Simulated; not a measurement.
The numbers below are computed, except where a source is named.
Species: Rn2+. Configuration: [Hg] 6p3 7s1 (not the ground configuration). Code: a radial shooting solver on a logarithmic mesh with Libxc functionals. Model: scalar-relativistic Kohn-Sham, PBEsol, spin-polarised, spherical densities, finite nucleus; open shells are filled with parallel spins first (spin-orbit coupling, left out, can overturn this in heavy ions); Fermi nuclear charge, rms radius 5.6915 fm.

Unscreened Slater integrals over Kohn-Sham orbitals (cm^-1). They are taken over the spin-up orbitals.

integral    value
F0(7s,7s)   49434
F0(7s,6p)   59061
G1(7s,6p)  7075.3
F0(7s,6s)   60903
G0(7s,6s)  3305.7
F0(7s,5d)   64193
G2(7s,5d)  3230.7
F0(6p,6p)   90249
F2(6p,6p)   49641
F0(6p,6s)   98327
G1(6p,6s)   61948
F0(6p,5d)  109880
F2(6p,5d)   36569
G1(6p,5d)   12547
G3(6p,5d)   11363
F0(6s,6s)  110310
F0(6s,5d)  129770
G2(6s,5d)   25022
F0(5d,5d)  184010
F2(5d,5d)   97151
F4(5d,5d)   65551

Derived for the open shells (J is the average intra-shell exchange parameter used in DFT+U). 6p: J = F2/5 = 9928 cm^-1.

The calculation behind this took 0.29 s (wall time) on one thread (processor not recorded).
